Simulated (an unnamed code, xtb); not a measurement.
One start relaxed at several levels (xtb for GFN2-xTB, else the unnamed code in def2-TZVP; the unnamed code runs restricted): C2H8Cl2Si2 (intended: SMILES CC[Si]([SiH3])(Cl)Cl), positions of C1 and Si3 exchanged.

```xyz
14

C     -0.8294     0.7237     0.3773
C      0.4339    -0.3933     1.2007
Si     0.6326    -1.6873     0.4210
Si    -0.1242     1.3280    -1.6549
Cl    -1.0822     2.4424     1.5451
Cl    -2.6663    -0.2687     0.2107
H      1.0136    -1.4721    -0.5994
H     -0.3233    -2.2479     0.3481
H      1.3752    -2.3240     0.9461
H      1.3996     0.1501     1.2707
H      0.0830    -0.6304     2.2270
H      0.0110     0.1331    -2.5007
H     -1.1019     2.2473    -2.2554
H      1.1784     1.9993    -1.5363
```
Charge 0, spin multiplicity 1.

Bonds are judged by distance (1.2 times the sum of covalent radii, 1.32 for bridging hydrogen, 1.5 where pieces are held stiffly; atoms across a flat four-ring of two O, N, S or halogen bridges, and doubly bridged s-block atoms, are not joined).

```
level     first stationary point  lowering from it (kcal/mol)         final structure  point group  C–C bonds (Å)  C–Cl bonds (Å)  C–Si bonds (Å)  lowest mode (cm⁻¹)  rough cost (core-s, shared machine)
--------  ----------------------  ---------------------------  ----------------------  -----------  -------------  --------------  --------------  ------------------  -----------------------------------
GFN2-xTB                 minimum                          0.0  [SiH3]CC([SiH3])(Cl)Cl           C1          1.504  1.787 to 1.807  1.911 to 1.925                  54                                    -
PBE                      minimum                          0.0  [SiH3]CC([SiH3])(Cl)Cl           C1          1.518  1.816 to 1.831  1.907 to 1.921                  38                                 1000
PBE0                     minimum                          0.0  [SiH3]CC([SiH3])(Cl)Cl           C1     (withheld)      (withheld)      (withheld)                  36                                 2000
```

Question: Estimate the withheld PBE0 entries.

Answer: 
- PBE0, C–C bonds (Å): 1.512
- PBE0, C–Cl bonds (Å): 1.794 to 1.805
- PBE0, C–Si bonds (Å): 1.894 to 1.909

GFN2-xTB: Another start of this set ends 47.4 kcal/mol lower at this level (the intended structure, SMILES CC[Si]([SiH3])(Cl)Cl; C1).
PBE: Another start of this set ends 82.7 kcal/mol lower at this level (the intended structure, SMILES CC[Si]([SiH3])(Cl)Cl; C1).
PBE0: Another start of this set ends 85.2 kcal/mol lower at this level (the intended structure, SMILES CC[Si]([SiH3])(Cl)Cl; C1).
